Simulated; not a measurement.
A set of 12 reactions (group exchange), with CCSD(T)/CBS values in kJ/mol:

| reaction | ΔE |
| --- | --- |
| `C=[CH][GeH2][CH2]F` + `CB[SiH3]` → `C=CB(C)[SiH3]` + `F[CH2][GeH3]` | -33.2 |
| `CBO[SiH](O)F` + `CCOCF` → `BO[SiH](O)F` + `CCCOCF` | 61.2 |
| `CC[Te]C` + SiH₄ → `CC[Te][SiH3]` + CH₄ | -96.6 |
| `[CH3][Bi]([CH3])[CH3]` + `CC1=CC1F` → `[CH3][Bi]([CH3])[F]` + `CC1=CC1C` | -84.6 |
| `C=C(O)B[SiH3]` + `OCOC[SiH3]` → `[SiH3]BOC[SiH3]` + `C=C(O)CO` | -137.4 |
| `[SiH3]NB[SeH]` + `[SiH3][SeH]` → `[SeH][SiH2][SeH]` + `BN[SiH3]` | -1.3 |
| `SBS` + `CB[SiH3]` → `CB([SiH3])BS` + H₂S | 71.4 |
| `CO[SiH](O)[SiH](O)O` + SiH₄ → `CO[SiH](O)[SiH3]` + `O[SiH2]O` | -19.3 |
| `NBCl` + `B[SiH2]Cl` → `B[SiH](Cl)BN` + HCl | 88.7 |
| `BN(C)[SiH2][SiH3]` + `CCN` → `BN(C)[SiH3]` + `CCN[SiH3]` | -44.2 |
| `NC[SiH]([SiH3])S` + `OCF` → `F[SiH]([SiH3])S` + `NCCO` | -165.6 |
| `NCC[CH2][AlH2]` + BH₃ → `BCCN` + `[CH3][AlH2]` | -58.7 |

Computed with an electronic-structure code on PBE0-D4/def2-TZVP structures; ΔE is electronic, products minus reactants. CBS: MP2 limit from def2 TZ/QZ plus the TZ coupled-cluster correction, frozen cores. This one scheme is used for every species. Functionals use def2-TZVPP. B3LYP here is the variant with VWN-RPA as its local correlation; programs differ in this. def2 core potentials past Kr. For Bi, Ge, Se, Te outer-core shells are correlated without core-valence functions, which leaves a few kJ/mol of doubt a bond. Scalar relativity is left out up to krypton. Each species was taken in one conformer, which may not be the lowest.

(1) Give the mean, mean absolute and largest difference (level minus CCSD(T)/CBS, kJ/mol) for: PBE-D4, r2SCAN-D4, PBE0-D4, B3LYP-D4, B2PLYP, PBE, HF/def2-TZVPP, SCS-MP2/def2-TZVPP, CCSD/def2-TZVPP, CCSD(T)/def2-TZVPP, MP2/def2-QZVPP, SCS-MP2/def2-QZVPP, MP2/CBS(def2), CCSD/CBS(def2). (Estimate.)

The largest T1 diagnostic in the set is 0.015, for `[SiH3]BOC[SiH3]` (customary mark 0.02).

CCSD(T)/CBS is a level of theory with its own doubt, and the functionals carry their triple-zeta basis error, so these figures describe this set and don't rank the functionals.

## Answers

(1) The calculation gave: 
| level | mean | mean absolute | largest |
| --- | --- | --- | --- |
| PBE-D4 | 2.4 | 7.6 | 22.3 |
| r2SCAN-D4 | 1.0 | 4.0 | 9.1 |
| PBE0-D4 | 2.0 | 5.8 | 16.8 |
| B3LYP-D4 | 0.8 | 3.0 | 10.4 |
| B2PLYP | 0.6 | 2.9 | 7.3 |
| PBE | 2.3 | 6.8 | 18.4 |
| HF/def2-TZVPP | 1.5 | 6.9 | 26.2 |
| SCS-MP2/def2-TZVPP | 1.4 | 4.2 | -11.4 |
| CCSD/def2-TZVPP | 1.7 | 2.5 | 9.4 |
| CCSD(T)/def2-TZVPP | 2.2 | 2.3 | 10.8 |
| MP2/def2-QZVPP | -0.5 | 3.2 | -9.2 |
| SCS-MP2/def2-QZVPP | -0.2 | 3.7 | -12.0 |
| MP2/CBS(def2) | -1.1 | 3.5 | -8.8 |
| CCSD/CBS(def2) | -0.5 | 1.4 | -3.1 |

Wall times of runs on species here (2 to 15 atoms): PBE-D4/def2-TZVPP single point (46 runs), 0.2 to 9.5 s each on 2 to 4 threads, plus one NVIDIA H100 GPU for 3 of the runs; r2SCAN-D4/def2-TZVPP single point (46 runs), 0.45 to 14 s each on 2 to 4 threads, plus one NVIDIA H100 GPU for 3 of the runs; MP2/def2-QZVPP single point (39 runs), 4.3 to 50 s each on 2 to 4 threads, plus one NVIDIA H100 GPU for 3 of the runs; PBE0-D4/def2-TZVP vibrational analysis (32 runs), 1.5 s to 5.3 min each on 2 to 4 threads. They ran on various AMD EPYC, Arm Neoverse and Intel Xeon processors (where recorded). Some hosts and some GPUs were shared, so the times are rough. The program was a development build.
